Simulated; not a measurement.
`CS[SiH](O)S` + `[F][SnH3]` → `O[SiH](F)S` + `C[S][SnH3]`  (redistribution)

Program: an electronic-structure code. Geometries: PBE0-D4/def2-TZVP. ΔE: electronic, gas phase. CBS: MP2 limit from def2 TZ/QZ plus the TZ coupled-cluster correction, frozen cores. DFT in def2-TZVPP. B3LYP here is the variant with VWN-RPA as its local correlation; programs differ in this. Elements past krypton have def2 core potentials. For Sn outer-core shells are correlated without core-valence functions, which leaves a few kJ/mol of doubt a bond. One conformer a species, not always the lowest.

`CS[SiH](O)S`:

```xyz
11

C     1.822   -0.005    0.768
S     0.169    0.680    1.092
Si   -0.893   -0.244   -0.492
O    -0.571    0.345   -1.988
S    -2.963    0.073   -0.082
H     2.222    0.368   -0.174
H     2.464    0.327    1.584
H     1.797   -1.094    0.758
H    -0.497   -1.666   -0.585
H    -0.738    1.280   -2.128
H    -2.812   -0.064    1.246
```

`[F][SnH3]`:

```xyz
5

F    -0.442   -1.446    0.977
Sn    0.031    0.101   -0.068
H    -0.435   -0.291   -1.656
H     1.712    0.261    0.133
H    -0.866    1.375    0.614
```

`O[SiH](F)S`:

Z-matrix (Å, degrees):
```
Si
F 1 1.594
S 1 2.124 2 107.3
O 1 1.624 2 112.2 3 -119.5
H 1 1.470 2 107.1 3 123.8
H 3 1.344 1 93.3 2 34.3
H 4 0.959 1 118.6 2 71.2
```

`C[S][SnH3]`:

Z-matrix (Å, degrees):
```
C
S 1 1.817
H 1 1.090 2 111.6
H 1 1.090 2 106.5 3 118.3
H 1 1.090 2 111.6 3 -123.3
Sn 2 2.394 1 99.5 3 61.6
H 6 1.709 2 108.9 1 -59.2
H 6 1.701 2 106.7 1 -179.7
H 6 1.709 2 108.9 1 59.7
```

Q: Is it downhill or uphill in electronic energy at CCSD(T)/CBS, and by how much? (Estimate.)

A: the program gave: Downhill: ΔE = -21.4 kcal/mol.

Q: What do these levels give: PBE-D4, B3LYP-D4, B2PLYP, PBE, CCSD(T)/def2-TZVPP, MP2/def2-QZVPP? (Estimate.)

A: the program gave: PBE-D4 -17.9, B3LYP-D4 -20.0, B2PLYP -21.2, PBE -18.5, CCSD(T)/def2-TZVPP -22.0, MP2/def2-QZVPP -21.7 kcal/mol.

Largest T1 diagnostic among the species: 0.014.

In def2-TZVPP, CCSD(T) changes the Hartree–Fock value by +1.8 kcal/mol (the triples alone add +0.7 kcal/mol) and MP2 changes it by +1.7 kcal/mol. The D4 term adds +0.9 kcal/mol with B3LYP and +0.5 kcal/mol with PBE0; it sums over pairs of atoms, weighted by their polarisabilities, and B3LYP, whose exchange is more repulsive, gets the larger term. From PBE to PBE0 (25 % exact exchange), in def2-TZVPP and without D4, ΔE moves by −1.7 kcal/mol.

Wall times of runs on species here (5 to 11 atoms): PBE-D4/def2-TZVPP single point (4 runs), 1 to 3.8 s each on 2 to 4 threads; PBE0-D4/def2-TZVPP single point (4 runs), 0.85 to 4.6 s each on 2 to 4 threads; B3LYP-D4/def2-TZVPP single point (4 runs), 1.2 to 7.5 s each on 2 to 4 threads; PBE0-D4/def2-TZVP relaxation (4 runs), 4.6 to 51 s each on 2 to 4 threads; PBE0-D4/def2-TZVP vibrational analysis (3 runs), 22 s to 2.9 min each on 2 threads; CCSD(T)/def2-TZVPP single point (4 runs), 7.5 s to 3.3 min each on 2 to 4 threads. They ran on Arm Neoverse V1 or Arm Neoverse V2 (where recorded). Some hosts were shared, so the times are rough. The program was a development build.
